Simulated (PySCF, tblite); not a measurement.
A complex of silylene SiCl2 and thioformaldehyde

A gas-phase complex of silylene SiCl2 and thioformaldehyde; neutral, singlet. The structure comes from a short search (6 tight-binding starts) and was relaxed by PBE0-D3(BJ)/def2-SVPD; another way of binding may lie lower. Frequencies by PBE0-D3(BJ)/def2-SVPD show no clear imaginary mode.

```tsv
part	name	SMILES	atoms	charge	multiplicity
1	silylene SiCl2	Cl[Si]Cl	1–3	0	1
2	thioformaldehyde	C=S	4–7	0	1
```

Coordinates in Å:
```
Cl1    -1.094   -0.064    0.753
Si2     1.007   -0.406    0.968
Cl3     1.376   -1.826   -0.604
C4      1.491   -3.385    2.261
S5      0.708   -2.042    2.705
H6      1.739   -4.145    3.008
H7      1.780   -3.543    1.214
```

Contacts between parts, classed by geometry: Si2···S5 2.405 Å (bond); H7···Cl3 2.533 Å (C–H hydrogen bond, 123°).

The parts are joined by the bond Si2–S5, so these are energies of forming such bonds; deforming the relaxed parts to their shape in the adduct costs 1.5 kcal/mol, which the interaction energies leave out.

Interaction energies are complex less parts, with the parts frozen as they stand in it; counterpoise-corrected, in kcal/mol (PySCF).

Q: How strongly do the parts interact, level by level?

A: 
```
                  level  interaction  superposition error removed
wB97M-D3(BJ)/def2-TZVPD       -12.21                        -0.24
 PBE0-D3(BJ)/def2-TZVPD       -18.94                        -0.25
```

Q: What holds them together? Decompose the wB97M-D3(BJ)/def2-TZVPD energy: frozen parts, their antisymmetrised product, then relaxation.

A: electrostatic -63.6, Pauli repulsion +108.7, orbital relaxation -54.5, dispersion correction -3.1 kcal/mol, which sum to the value before the counterpoise correction; the Pauli term holds the exchange-correlation of the frozen density too. Of the attraction, 52 % is electrostatic, 45 % is orbital relaxation, 3 % is dispersion correction.

The parts were also relaxed and run alone, at the levels used for the complex: shieldings by PBE0/pcSseg-2.

Q: What does binding change?

A: 
| property | alone | in the complex | change |
| --- | --- | --- | --- |
| C4–H7 bond (Å) | 1.099 | 1.098 | -0.002 |
| shielding of Si2 (ppm) | 61.5 | 254.9 | +193.4 |
| shielding of S5 (ppm) | -839.4 | -312.6 | +526.8 |
| shielding of H7 (ppm) | 19.42 | 20.71 | +1.29 |
| shielding of Cl3 (ppm) | 410.2 | 732.9 | +322.6 |

Q: What are the binding energy from relaxed parts (wB97M-D3(BJ)/def2-TZVPD), and ΔH and ΔG of association at 298.15 K and 1 atm?

A: -10.76 kcal/mol, -9.09 with zero-point energy; ΔH -9.3 and ΔG +1.3 kcal/mol, from harmonic vibrations by PBE0-D3(BJ)/def2-SVPD with low modes damped.

Run times (inputs of 7 atoms), on one thread of Arm Neoverse V2: PBE0/pcSseg-2 NMR shielding in PySCF, 35 s. The hosts were shared with other jobs.
